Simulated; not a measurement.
Species: Rn I. Configuration: [Rn] (the NIST ground configuration).

All-electron calculation, non-relativistic Kohn-Sham, LDA (Slater exchange, Perdew-Wang correlation), spin-unpolarised, spherical densities, point nucleus; relativity is left out, which matters for an element this heavy. Program: a radial shooting solver on a logarithmic mesh with Libxc functionals.

Energy parts (hartree):
total: -21861.3113
kinetic: 21854.6725
electron-nucleus: -51966.0938
Hartree: 8631.9892
exchange-correlation: -381.8792

Orbitals (lengths in bohr, moments of r in powers of bohr; <r^-3> diverges for s and p1/2; r(max) is where P^2 peaks):
| orbital | occ. | eigenvalue (hartree) | <r^2> | <r^-3> | <r> | r(max) |
|---|---|---|---|---|---|---|
| 1s | 2 | -3204.756 | 0.0004138 | - | 0.01760 | 0.01168 |
| 2s | 2 | -546.5780 | 0.006390 | - | 0.07386 | 0.06335 |
| 2p | 6 | -527.5331 | 0.004699 | 22760 | 0.06233 | 0.04905 |
| 3s | 2 | -133.3691 | 0.03898 | - | 0.1850 | 0.1721 |
| 3p | 6 | -124.1728 | 0.03568 | 5066 | 0.1758 | 0.1614 |
| 3d | 10 | -106.9450 | 0.02719 | 913.9 | 0.1528 | 0.1262 |
| 4s | 2 | -31.23066 | 0.1806 | - | 0.4006 | 0.3791 |
| 4p | 6 | -27.10884 | 0.1828 | 1256 | 0.4017 | 0.3766 |
| 4d | 10 | -19.44985 | 0.1858 | 204.8 | 0.4020 | 0.3657 |
| 4f | 14 | -8.95317 | 0.1882 | 49.50 | 0.3994 | 0.3163 |
| 5s | 2 | -5.88949 | 0.8256 | - | 0.8594 | 0.8034 |
| 5p | 6 | -4.40852 | 0.9280 | 265.0 | 0.9088 | 0.8367 |
| 5d | 10 | -1.91115 | 1.290 | 32.77 | 1.063 | 0.9308 |
| 6s | 2 | -0.62649 | 4.968 | - | 2.101 | 1.849 |
| 6p | 6 | -0.29314 | 7.309 | 29.63 | 2.528 | 2.121 |

The highest occupied level is 6p at -7.977 eV. The electron density at the nucleus is 4.573e+05 e/bohr^3. Virial ratio -V/T = 2.00030. Summed over all electrons, <r^2> = 80.47 bohr^2, which gives a Langevin (diamagnetic) susceptibility term of -63.7 x 10^-6 cm^3/mol. For comparison, the ionisation energy in NIST's Atomic Spectra Database is 10.749 eV (measured). In exact Kohn-Sham theory the highest level is minus the ionisation energy, but local and semilocal functionals leave it too shallow, through self-interaction and a potential that decays too fast; potentials with the right tail come closer.

Time and hardware: the calculation behind this needed 0.12 s of wall time on one thread (processor not recorded).
